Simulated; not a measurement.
Computed with an electronic-structure code on PBE0-D4/def2-TZVP structures; ΔE is electronic, products minus reactants. CCSD(T)/CBS adds triple-zeta CCSD(T) − MP2 to the extrapolated MP2 energy (def2 sets, frozen cores). This one scheme is used for every species. Functionals use def2-TZVPP. B3LYP here is the variant with VWN-RPA as its local correlation; programs differ in this. Triplets are unrestricted, without spin–orbit coupling. For Ga outer-core shells are correlated without core-valence functions, which leaves a few kJ/mol of doubt a bond. Scalar relativity is left out up to krypton. One conformer a species, not always the lowest.

Reaction (formal loss of a carbene): `[SiH3][CH2][GaH][SH]` → `[CH2]` (triplet) + `[SiH3][GaH][SH]`

| level | ΔE (kJ/mol) | difference from CCSD(T)/CBS |
| --- | --- | --- |
| PBE-D4 | 451.9 | -9.2 |
| r2SCAN-D4 | 431.1 | -30.0 |
| PBE0-D4 | 447.1 | -14.0 |
| B3LYP-D4 | 444.9 | -16.2 |
| ωB97X-V | 465.6 | 4.5 |
| ωB97M-V | 461.2 | 0.1 |
| B2PLYP | 445.8 | -15.3 |
| PBE | 443.2 | -17.9 |
| r2SCAN | 428.7 | -32.4 |
| PBE0 | 439.6 | -21.5 |
| B3LYP | 431.0 | -30.1 |
| HF/def2-TZVPP | 307.5 | -153.6 |
| MP2/def2-TZVPP | 470.0 | 8.9 |
| SCS-MP2/def2-TZVPP | 466.8 | 5.7 |
| CCSD/def2-TZVPP | 436.4 | -24.7 |
| CCSD(T)/def2-TZVPP | 448.3 | -12.8 |
| HF/def2-QZVPP | 308.0 | -153.1 |
| MP2/def2-QZVPP | 477.5 | 16.4 |
| SCS-MP2/def2-QZVPP | 475.7 | 14.6 |
| HF/CBS(def2) | 308.0 | -153.1 |
| MP2/CBS(def2) | 482.8 | 21.7 |
| CCSD/CBS(def2) | 449.3 | -11.8 |
| CCSD(T)/CBS | 461.1 | 0 |

Largest T1 diagnostic among the species: 0.014.

The D4 term adds +13.9 kJ/mol with B3LYP and +7.6 kJ/mol with PBE0; it sums over pairs of atoms, weighted by their polarisabilities, and B3LYP, whose exchange is more repulsive, gets the larger term. From PBE to PBE0 (25 % exact exchange), in def2-TZVPP and without D4, ΔE moves by −3.6 kJ/mol. In def2-TZVPP, CCSD(T) changes the Hartree–Fock value by +140.7 kJ/mol (the triples alone add +11.8 kJ/mol) and MP2 changes it by +162.5 kJ/mol.

CCSD(T)/CBS has its own doubt, a few kJ/mol and more with outer-core shells, so smaller differences from it don't rank the levels.

Wall-clock times of runs on species here (3 to 11 atoms): PBE-D4/def2-TZVPP single point (3 runs), 0.5 to 3 s each on 2 to 4 threads; B97M-V/def2-TZVPP single point (2 runs), 1.1 to 9.5 s each on 2 threads; r2SCAN-D4/def2-TZVPP single point (3 runs), 0.91 to 5.5 s each on 2 to 4 threads; wB97M-V/def2-TZVPP single point (3 runs), 1.6 to 14 s each on 2 to 4 threads; PBE0-D4/def2-TZVP relaxation (3 runs), 2.4 to 70 s each on 2 to 4 threads; PBE0-D4/def2-TZVP vibrational analysis (2 runs), 1.9 s to 2.4 min each on 2 threads. They ran on various AMD EPYC, Arm Neoverse and Intel Xeon processors. The hosts were shared, so the times are rough. The program was a development build.
